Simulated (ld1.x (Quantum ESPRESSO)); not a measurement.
# PW91 PAW dataset for H (Z = 1), non-relativistic all-electron reference.

ld1.x (Quantum ESPRESSO) 7.5 input, shortened:

```
&input
   title='H', zed=1., rel=0, dft='PW91', iswitch=3,
   config='1s1 2p-2'
 /
 &inputp
   pseudotype=3, lpaw=.true., tm=.true., lloc=-2, rcloc=0.80,
   nlcc=.false.,
   which_augfun='BESSEL', rmatch_augfun=0.80
 /
3
1S  1  0   1.00   0.00  0.85  0.90  0.0
1S  1  0   0.00  -0.20  0.85  0.90  0.0
2P  2  1  -2.00   0.45  0.75  0.85  0.0
 &test
   configts(1)='1s1'
 /
```

All-electron outer shells of the reference configuration (PW91, non-relativistic, ld1.x):

```json
{"shell": "1s", "level (eV)": "-6.55", "outermost node (bohr)": "–", "outermost maximum (bohr)": "1.03"}
```

Does the generator finish with these settings?

Yes, a potential is produced and its reference levels are reproduced.

Estimate the cutoffs (Ry, on a coarse ladder) from which the occupation-weighted sum of valence levels, in a spherical-Bessel basis at the reference potential, stays within 10 and 1 mRy of its value at 400 Ry.

21 Ry and 40 Ry.

Does the potential have ghost states?

No extra level below or beside the all-electron valence levels (s, p, d, f tested).

Is the overlap operator S = 1 + Σ q|β⟩⟨β| positive definite (Bessel basis up to 400 Ry)?

Yes: its lowest eigenvalue is 0.95 (p channel).

Run time: the run behind this needed 1.2 s on one thread (processor not recorded).
